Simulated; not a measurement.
Born–Oppenheimer molecular dynamics of BClH₅OP (9 atoms, charge 0, multiplicity 1). It starts at the highest image of a converged band. Of that band: Neighbouring images differ by up to 1.8 eV, so the band resolves the path poorly. A vibrational analysis at the climbing image gives one clearly imaginary mode, 704i cm⁻¹: a first-order saddle point.

The calculation used RKS PBE0/6-31G*.

```
ensemble                      : NVE (velocity Verlet)
time step                     : 0.5 fs
steps asked                   : 200
starting velocities drawn for : 100 K
seed                          : 3931
```

Frames 2.5 fs apart, positions in Å.

Velocities at 45 fs (Å/ps):

```
B 1.41 -13.75 2.07
Cl -1.03 -5.89 -1.18
H 0.18 -5.63 3.79
O 2.58 -3.49 9.49
H 8.19 10.60 -10.24
P -0.52 11.29 -3.40
H 0.17 23.87 -23.58
H 4.94 14.72 -7.58
H -17.25 19.60 10.95
```

```xyz
9
Properties=species:S:1:pos:R:3 time_fs=45 energy_less_start_eV=-0.534 T=691
B -0.260 -0.141 0.512
Cl -0.201 -0.520 2.171
H 0.844 -0.004 0.059
O -1.334 -0.169 -0.345
H -1.341 -0.957 -0.896
P -0.429 2.480 0.316
H -1.402 3.235 1.155
H 0.693 3.016 1.003
H -0.489 1.441 1.254
9
Properties=species:S:1:pos:R:3 time_fs=47.5 energy_less_start_eV=-0.684 T=856
B -0.254 -0.174 0.511
Cl -0.204 -0.536 2.171
H 0.847 -0.020 0.063
O -1.329 -0.178 -0.320
H -1.318 -0.928 -0.930
P -0.431 2.510 0.308
H -1.382 3.282 1.077
H 0.705 3.055 0.985
H -0.535 1.496 1.285
9
Properties=species:S:1:pos:R:3 time_fs=50 energy_less_start_eV=-0.834 T=1022
B -0.242 -0.205 0.497
Cl -0.207 -0.553 2.173
H 0.858 -0.040 0.055
O -1.327 -0.192 -0.293
H -1.291 -0.883 -0.974
P -0.433 2.542 0.299
H -1.345 3.325 0.983
H 0.709 3.096 0.964
H -0.581 1.565 1.315
9
Properties=species:S:1:pos:R:3 time_fs=52.5 energy_less_start_eV=-1.039 T=1248
B -0.222 -0.235 0.477
Cl -0.212 -0.573 2.179
H 0.875 -0.069 0.031
O -1.329 -0.209 -0.266
H -1.258 -0.807 -1.024
P -0.433 2.575 0.291
H -1.340 3.409 0.907
H 0.702 3.139 0.941
H -0.624 1.650 1.341
9
Properties=species:S:1:pos:R:3 time_fs=55 energy_less_start_eV=-1.282 T=1517
B -0.195 -0.264 0.454
Cl -0.217 -0.593 2.187
H 0.897 -0.109 -0.007
O -1.336 -0.231 -0.240
H -1.224 -0.698 -1.087
P -0.433 2.608 0.281
H -1.370 3.540 0.849
H 0.690 3.188 0.918
H -0.663 1.742 1.367
9
Properties=species:S:1:pos:R:3 time_fs=57.5 energy_less_start_eV=-1.429 T=1680
B -0.165 -0.294 0.433
Cl -0.222 -0.613 2.196
H 0.918 -0.160 -0.058
O -1.345 -0.258 -0.216
H -1.193 -0.548 -1.147
P -0.433 2.643 0.272
H -1.386 3.670 0.778
H 0.683 3.247 0.901
H -0.701 1.833 1.399
9
Properties=species:S:1:pos:R:3 time_fs=60 energy_less_start_eV=-1.559 T=1823
B -0.134 -0.324 0.416
Cl -0.227 -0.633 2.204
H 0.935 -0.220 -0.114
O -1.353 -0.289 -0.195
H -1.178 -0.354 -1.169
P -0.434 2.680 0.263
H -1.357 3.759 0.677
H 0.681 3.313 0.886
H -0.737 1.928 1.434
9
Properties=species:S:1:pos:R:3 time_fs=62.5 energy_less_start_eV=-1.624 T=1895
B -0.109 -0.357 0.405
Cl -0.232 -0.653 2.210
H 0.943 -0.284 -0.169
O -1.356 -0.322 -0.178
H -1.190 -0.136 -1.136
P -0.437 2.719 0.256
H -1.294 3.807 0.552
H 0.678 3.380 0.868
H -0.771 2.030 1.463
9
Properties=species:S:1:pos:R:3 time_fs=65 energy_less_start_eV=-1.561 T=1825
B -0.094 -0.394 0.399
Cl -0.235 -0.672 2.214
H 0.941 -0.346 -0.210
O -1.352 -0.355 -0.165
H -1.230 0.072 -1.053
P -0.439 2.759 0.249
H -1.240 3.860 0.421
H 0.669 3.439 0.840
H -0.804 2.142 1.480
9
Properties=species:S:1:pos:R:3 time_fs=67.5 energy_less_start_eV=-1.520 T=1779
B -0.089 -0.434 0.399
Cl -0.238 -0.692 2.216
H 0.931 -0.399 -0.231
O -1.342 -0.385 -0.155
H -1.292 0.241 -0.926
P -0.439 2.798 0.243
H -1.231 3.956 0.294
H 0.662 3.488 0.802
H -0.841 2.264 1.491
9
Properties=species:S:1:pos:R:3 time_fs=70 energy_less_start_eV=-1.440 T=1692
B -0.094 -0.477 0.405
Cl -0.239 -0.711 2.216
H 0.921 -0.441 -0.226
O -1.328 -0.410 -0.148
H -1.363 0.348 -0.772
P -0.439 2.837 0.237
H -1.245 4.061 0.172
H 0.666 3.534 0.763
H -0.886 2.394 1.504
9
Properties=species:S:1:pos:R:3 time_fs=72.5 energy_less_start_eV=-1.361 T=1604
B -0.105 -0.523 0.417
Cl -0.239 -0.730 2.215
H 0.920 -0.473 -0.195
O -1.313 -0.431 -0.142
H -1.430 0.405 -0.624
P -0.440 2.878 0.230
H -1.240 4.119 0.057
H 0.686 3.580 0.724
H -0.940 2.533 1.521
```

Of the whole run (100 fs, mean temperature of the second half 1615 K): The conserved energy stayed within 0.071 meV per atom of its start (net change 0.029 meV per atom), so the integration is sound. The kinetic energy rose, since the run started high on the potential surface and went downhill. It ends in pieces (BClH2O + H3P), so much of that is their flight and rotation, not heat. A run of 0.1 ps of so small a system gives no equilibrium averages. The orbitals stay closed-shell, which can raise the energy where a bond breaks towards radicals; this wasn't checked here.

Run time: 12 min on 1 thread of Arm Neoverse V1, with other jobs on the host, peak memory 0.18 GiB.
